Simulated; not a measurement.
The numbers below are computed, except where a source is named.
Species: Cm55+. Configuration: [Kr] 4d5 (the NIST ground configuration). Level of theory: scalar-relativistic Kohn-Sham, BLYP, spin-polarised, spherical densities, finite nucleus; open shells are filled with parallel spins first (spin-orbit coupling, left out, can overturn this in heavy ions); Fermi nuclear charge, rms radius 5.8153 fm (a radial shooting solver on a logarithmic mesh with Libxc functionals).

Normalised radial functions P(r) = r R(r), r in bohr:

r,3d down
0.001351,0.0003
0.001936,0.0007
0.002753,0.0019
0.003946,0.0048
0.00561,0.0119
0.008042,0.0301
0.01153,0.0742
0.01639,0.1731
0.02349,0.3894
0.03367,0.8065
0.04788,1.4662
0.06862,2.2942
0.09758,2.8514
0.1399,2.6104
0.2005,1.5481
0.285,0.5190
0.4086,0.0737
0.5856,0.0032
0.8327,0.0000

3d down: eigenvalue -6929.4 eV, 0 radial nodes, <r> = 0.129 bohr, 90 % of the charge inside 0.198 bohr.

Run time: the run behind this took 0.21 s of wall time on one thread (processor not recorded).
